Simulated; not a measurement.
Reactions of `NC=C(F)[SiH3]`.

Computed with an electronic-structure code on PBE0-D4/def2-TZVP structures; ΔE is electronic, products minus reactants. CCSD(T)/CBS is the MP2 limit (def2-TZVPP, def2-QZVPP) plus CCSD(T) − MP2 in def2-TZVPP, frozen cores. This one scheme is used for every species. Double bonds are as drawn, so ΔE can hold a change between cis and trans. DFT in def2-TZVPP. One conformer a species, not always the lowest.

```tsv
reaction	CCSD(T)/CBS(def2) (kJ/mol)
`N/C=C(\F)[SiH3]` + H₂ → `N/C=C/[SiH3]` + H–F	-111
`N/C=C(\F)[SiH3]` + CH₄ → `C/C([SiH3])=C\N` + H–F	-46
`N/C=C(\F)[SiH3]` + CH₄ → `C/C=C(\F)[SiH3]` + NH₃	-7
`N/C=C(\F)[SiH3]` + `O=C[SiH](O)Cl` → `O=C[SiH](Cl)O[SiH3]` + `N/C=C\F`	?
`N/C=C(\F)[SiH3]` + NH₃ → `N[SiH3]` + `N/C=C\F`	-34
`N/C=C(\F)[SiH3]` + `N=CCF` → `FC/C=N\[SiH3]` + `N/C=C\F`	?
```

(1) Fill in the missing values. (Estimate.)

Largest T1 diagnostic: 0.014, for `O=C[SiH](O)Cl`.

Results:

(1) The program gave: `N/C=C(\F)[SiH3]` + `O=C[SiH](O)Cl` → `O=C[SiH](Cl)O[SiH3]` + `N/C=C\F`: -97.2 kJ/mol; `N/C=C(\F)[SiH3]` + `N=CCF` → `FC/C=N\[SiH3]` + `N/C=C\F`: -17.6 kJ/mol.

Wall times of runs on species here: PBE0-D4/def2-TZVP vibrational analysis (12 runs), 0.15 s to 3.4 min each. They ran on 2 to 4 threads of various AMD EPYC, Arm Neoverse and Intel Xeon processors (where recorded). Some shared hosts; development build.
